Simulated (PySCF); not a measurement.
## Steps of a relaxation of [LrH4]−

[LrH4]− (singlet). PySCF 2.14.0, RKS PBE0, Lr Stuttgart RSC 1997 with ECP60, H def2-SVP; non-relativistic Hamiltonian with scalar-relativistic core potentials where named; density fitting; no spin-orbit coupling. Origin of the start: template. Columns: position (Å) and force (eV/Å). Energies are counted from the last step; some of the 4 steps are shown. Forces carry noise of the integration grid, about 0.01 to 0.03 eV/Å.

Run from Python with OMP_NUM_THREADS=2. Where DIIS fails, smearing, a level shift and second-order steps follow.
It took 17 s on 2 threads of Arm Neoverse V1, with other jobs on the host, from the converged density of the start.

```xyz
5
step 0  E = 0.199 eV
Lr    0.0000    0.0000    0.0000     0.00    0.00    0.00
H     1.2436    1.2436    1.2436    -0.43   -0.43   -0.43
H    -1.2436   -1.2436    1.2436     0.43    0.43   -0.43
H     1.2436   -1.2436   -1.2436    -0.43    0.43    0.43
H    -1.2436    1.2436   -1.2436     0.43   -0.43    0.43
```

```xyz
5
step 1  E = 0.058 eV
Lr    0.0000    0.0000    0.0000     0.00    0.00    0.00
H     1.2094    1.2094    1.2094    -0.25   -0.25   -0.25
H    -1.2094   -1.2094    1.2094     0.25    0.25   -0.25
H     1.2094   -1.2094   -1.2094    -0.25    0.25    0.25
H    -1.2094    1.2094   -1.2094     0.25   -0.25    0.25
```

```xyz
5
step 2  E = 0.001 eV
Lr    0.0000    0.0000    0.0000     0.00    0.00    0.00
H     1.1668    1.1668    1.1668     0.03    0.03    0.03
H    -1.1668   -1.1668    1.1668    -0.03   -0.03    0.03
H     1.1668   -1.1668   -1.1668     0.03   -0.03   -0.03
H    -1.1668    1.1668   -1.1668    -0.03    0.03   -0.03
```

Where does the relaxation end?

It converges at step 3 in Td:
```xyz
5
step 3  E = 0
Lr    0.0000    0.0000    0.0000
H     1.1719    1.1719    1.1719
H    -1.1719   -1.1719    1.1719
H     1.1719   -1.1719   -1.1719
H    -1.1719    1.1719   -1.1719
```

How did the contacts change?


```json
{"contact": "Lr1–H2 (H)", "start (Å)": "2.154", "end (Å)": "2.030"}
{"contact": "Lr1–H3 (H)", "start (Å)": "2.154", "end (Å)": "2.030"}
{"contact": "Lr1–H4 (H)", "start (Å)": "2.154", "end (Å)": "2.030"}
{"contact": "Lr1–H5 (H)", "start (Å)": "2.154", "end (Å)": "2.030"}
```


No other spin state of this charge was computed.
